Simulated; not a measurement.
Gas-phase electronic energies from the program, PBE0-D4/def2-TZVP geometries. CCSD(T)/CBS adds triple-zeta CCSD(T) − MP2 to the extrapolated MP2 energy (def2 sets, frozen cores). Functionals use def2-TZVPP. Each species was taken in one conformer, which may not be the lowest.

Consider the substitution at a C–B bond: `O=CBO[SiH3]` + `CBO` → `CBOC=O` + `BO[SiH3]`.

```
      species  B2PLYP energy (Eh)
`O=CBO[SiH3]`          -505.77655
        `CBO`          -141.18429
     `CBOC=O`          -254.47683
   `BO[SiH3]`          -392.48641
```

(1) Work out ΔE.

Largest T1 diagnostic among the species: 0.015.

Results:

(1) ΔE = (-254.47683) + (-392.48641) − (-505.77655) − (-141.18429) = -0.00240 Eh = -1.5 kcal/mol. CCSD(T)/CBS gives +0.7 kcal/mol.

The D4 term adds +1.0 kcal/mol with B3LYP and +0.5 kcal/mol with PBE0; it sums over pairs of atoms, weighted by their polarisabilities, and B3LYP, whose exchange is more repulsive, gets the larger term. In def2-TZVPP, CCSD(T) changes the Hartree–Fock value by +5.3 kcal/mol (the triples alone add +0.3 kcal/mol) and MP2 changes it by +4.9 kcal/mol.

B3LYP here is the variant with VWN-RPA as its local correlation; programs differ in this.

Wall-clock times of runs on species here (8 to 10 atoms): PBE0-D4/def2-TZVPP single point (4 runs), 1 to 2.3 s each; PBE0-D4/def2-TZVP vibrational analysis (4 runs), 25 s to 1.9 min each. They ran on 2 to 4 threads of Arm Neoverse V2 or Intel Xeon Platinum 8488C (where recorded). Some hosts were shared, so the times are rough. The program was a development build.
